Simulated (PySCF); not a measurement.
C₂H₅FO₂Si. Atoms are numbered in the order given.

```xyz
11

O      1.3571    -0.9177    -1.3490
C      1.7576    -0.3126    -0.3761
C      0.9938    -0.2196     0.9162
Si    -0.8251     0.2005     0.5848
O     -1.3668    -0.8141    -0.5872
F     -0.8613     1.7531     0.0976
H      2.7383     0.2225    -0.4207
H      1.4777     0.4667     1.6270
H      0.9802    -1.2270     1.3731
H     -1.6778     0.0971     1.7854
H     -0.6472    -1.0965    -1.1822
```

The structure is a stationary point at B3LYP-D3(BJ)/def2-SVP. The structure was generated by enumeration; whether it is a known compound was not checked. The values are those of a single conformer.

These are PySCF with M06-2X/def2-TZVP values and carry that method's errors.

Atomic charges (e):

```tsv
atom	Mulliken	Löwdin	IAO	meta-Löwdin
O1	-0.34	0.09	-0.42	-0.42
C2	0.18	?	0.29	0.31
C3	-0.48	-0.37	-0.66	-0.54
Si4	0.73	?	1.47	1.31
O5	-0.54	?	-0.82	-0.76
F6	-0.34	-0.02	-0.56	-0.52
H7	0.12	?	0.12	0.09
H8	0.16	0.15	0.17	0.14
H9	0.19	0.17	0.19	0.16
H10	-0.03	?	-0.16	-0.12
H11	0.36	0.19	0.38	0.36
```

### Question
Fill in the missing entries. (An estimate is asked for; the answer gives what the named calculation found.)

### Answer

- C2, Löwdin: -0.29
- Si4, Löwdin: 0.10
- O5, Löwdin: -0.11
- H7, Löwdin: 0.12
- H10, Löwdin: -0.03

Computed Mayer and Wiberg (Löwdin basis) orders of the bonds:
| bond | Mayer | Wiberg |
|---|---|---|
| O1–C2 | 1.93 | 2.71 |
| C2–C3 | 0.95 | 1.31 |
| C3–Si4 | 0.92 | 1.04 |
| Si4–O5 | 1.24 | 1.72 |
| Si4–F6 | 1.05 | 1.66 |
| C2–H7 | 0.96 | 0.87 |
| C3–H8 | 0.94 | 0.85 |
| C3–H9 | 0.91 | 0.81 |
| Si4–H10 | 0.97 | 0.92 |
| O5–H11 | 0.82 | 0.97 |
